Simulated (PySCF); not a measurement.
Predicted microwave data (wB97X-D/def2-SVPD in PySCF (dipole) on a GFN2-xTB geometry, gas phase) for one isomer of C5H10OSi:

| Item | Value |
| --- | --- |
| Rotational constants | A = 3799, B = 1493, C = 1275 MHz |
| Dipole components | \|μa\| = 0.39 D, \|μb\| = 0.55 D, \|μc\| = 0.14 D |
| Inertial defect | -75.29 u·Å² |
| κ | -0.83 |

Problem. Which candidate fits, each taken in the one conformer that was computed?
A. `[CH2:1]=[CH:2]/[CH:3]=[CH:4]\[SiH2:5][O:6][CH3:7]` with C1–C2–C3–C4 -178°, C3–C4–Si5–O6 39°, C4–Si5–O6–C7 53°
B. `[CH2:1]=[C:2]1[CH2:3][O:4][SiH2:5][C@H:6]1[CH3:7]` with C1–C2–C3–O4 -156°, C2–C3–O4–Si5 -9°, C3–O4–Si5–C6 -5°, O4–Si5–C6–C7 -100°
C. `[CH2:1]=[CH:2]/[CH:3]=[CH:4]/[O:5][SiH2:6][CH3:7]` with C1–C2–C3–C4 180°, C3–C4–O5–Si6 180°, C4–O5–Si6–C7 180°
D. `[CH2:1]=[CH:2]/[CH:3]=[C:4](/[CH3:5])[O:6][SiH3:7]` with C1–C2–C3–C4 180°, C3–C4–O6–Si7 180°
E. `[CH2:1]=[C:2]([O:3][CH3:4])[C@@H:5]1[CH2:6][SiH2:7]1` with C1–C2–O3–C4 0°, C1–C2–C5–C6 -143°

Solution. E. It is C=C(OC)[C@@H]1C[SiH2]1, an asymmetric top, point group C1. The candidates at the same level (rigid rotor, commonest isotopes):

| SMILES | A (MHz) | B (MHz) | C (MHz) | μa (D) | μb (D) | μc (D) | Δ (u·Å²) | point group | rotor |
| --- | --- | --- | --- | --- | --- | --- | --- | --- | --- |
| C=C/C=C/O[SiH2]C | 10449 | 698.2 | 662.0 | 1.36 | 0.43 | 0.00 | -8.83 | Cs | near-prolate asymmetric top |
| C=C/C=C\[SiH2]OC | 3094 | 1389 | 1084 | 0.90 | 0.27 | 1.20 | -60.80 | C1 | asymmetric top |
| C=C(OC)[C@@H]1C[SiH2]1 | 3799 | 1493 | 1275 | 0.39 | 0.55 | 0.14 | -75.29 | C1 | asymmetric top |
| C=C1CO[SiH2][C@H]1C | 3007 | 2178 | 1527 | 0.93 | 1.00 | 0.16 | -69.11 | C1 | asymmetric top |
| C=C/C=C(/C)O[SiH3] | 4136 | 1127 | 899.6 | 1.54 | 1.07 | 0.00 | -8.83 | Cs | asymmetric top |

`C=C/C=C\[SiH2]OC` has A 19 % too low; `C=C1CO[SiH2][C@H]1C` has B 46 % too high; `C=C/C=C/O[SiH2]C` has A 175 % too high; `C=C/C=C(/C)O[SiH3]` has C 29 % too low. No structure here is proved a minimum.

Time and hardware: 5 timed runs behind this (TDDFT wB97X-D/def2-SVPD; inputs of 17 atoms) needed 30 s to 1.9 min of wall time each (median 92 s), on one thread of Arm Neoverse N1 or Arm Neoverse V1 (where recorded). Some hosts were shared with other jobs.
